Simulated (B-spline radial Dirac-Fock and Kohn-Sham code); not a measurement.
**Photoemission from Rf at 6000 eV, detector at θ = 54.7°, φ = 0°**

System: the free rutherfordium atom, [Rn] 5f14 6d2 7s2 (predicted ground configuration). These are calculated numbers from a radial finite-basis atomic code; the model is Dirac-Hartree-Slater photoionisation with a Latter tail; cross sections with all multipoles, angular parameters from the dipole term and its interference with E2. Thresholds are orbital energies of the model. For linearly polarised light dσ/dΩ = σ/(4π) [1 + β P₂(cos θ) + (δ + γ cos²θ) sin θ cos φ], with θ from the polarisation vector and φ the angle between the beam and the projection of the electron momentum on the plane normal to the polarisation. The dipole factor is 1 + βP₂ and the non-dipole term is the rest of the bracket. Open shells are filled statistically over j.

| subshell | threshold (eV) | σ (kb) | β | γ | δ | dipole factor | non-dipole term | dσ/dΩ (kb/sr) |
| --- | --- | --- | --- | --- | --- | --- | --- | --- |
| 3d3/2 | 5336.0 | 87.4 | 0.54 | -0.36 | -0.063 | 1.000 | -0.150 | 5.92 |
| 3d5/2 | 5013.5 | 115 | 0.90 | -0.41 | -0.030 | 1.001 | -0.137 | 7.93 |
| 4s | 2237.0 | 4.38 | 1.50 | 0.87 | -0.006 | 1.001 | +0.233 | 0.430 |
| 4p1/2 | 2034.3 | 5.56 | 1.60 | 0.33 | -0.023 | 1.001 | +0.072 | 0.475 |
| 4p3/2 | 1554.2 | 15.1 | 1.54 | -0.01 | 0.001 | 1.001 | -0.002 | 1.20 |
| 4d3/2 | 1232.7 | 16.3 | 1.35 | 0.09 | 0.059 | 1.001 | +0.073 | 1.39 |
| 4d5/2 | 1149.2 | 21.5 | 1.38 | 0.22 | 0.049 | 1.001 | +0.101 | 1.89 |
| 4f5/2 | 724.3 | 8.00 | 1.06 | 0.89 | 0.200 | 1.001 | +0.405 | 0.896 |
| 4f7/2 | 700.3 | 9.67 | 1.02 | 0.93 | 0.203 | 1.001 | +0.420 | 1.09 |
| 5s | 534.8 | 1.41 | 1.55 | 0.59 | -0.009 | 1.001 | +0.154 | 0.129 |
| 5p1/2 | 447.8 | 1.68 | 1.70 | 0.13 | -0.023 | 1.001 | +0.017 | 0.137 |
| 5p3/2 | 318.3 | 4.11 | 1.63 | -0.04 | 0.004 | 1.001 | -0.009 | 0.324 |
| 5d3/2 | 190.0 | 3.59 | 1.43 | 0.20 | 0.059 | 1.001 | +0.102 | 0.316 |
| 5d5/2 | 170.9 | 4.67 | 1.41 | 0.33 | 0.049 | 1.001 | +0.130 | 0.420 |
| 5f5/2 | 25.85 | 1.13 | 1.07 | 0.93 | 0.191 | 1.001 | +0.409 | 0.127 |
| 5f7/2 | 22.61 | 1.34 | 1.02 | 0.98 | 0.193 | 1.001 | +0.424 | 0.152 |
| 6s | 82.15 | 0.306 | 1.56 | 0.53 | -0.009 | 1.001 | +0.137 | 0.0277 |
| 6p1/2 | 54.49 | 0.312 | 1.71 | 0.10 | -0.023 | 1.002 | +0.009 | 0.0251 |
| 6p3/2 | 32.79 | 0.633 | 1.64 | -0.05 | 0.005 | 1.001 | -0.009 | 0.0500 |
| 6d3/2 | 4.78 | 0.0435 | 1.44 | 0.21 | 0.059 | 1.001 | +0.107 | 0.00384 |
| 6d5/2 | 3.72 | 0.0467 | 1.42 | 0.35 | 0.048 | 1.001 | +0.134 | 0.00422 |
| 7s | 7.35 | 0.0286 | 1.57 | 0.52 | -0.009 | 1.001 | +0.134 | 0.00258 |
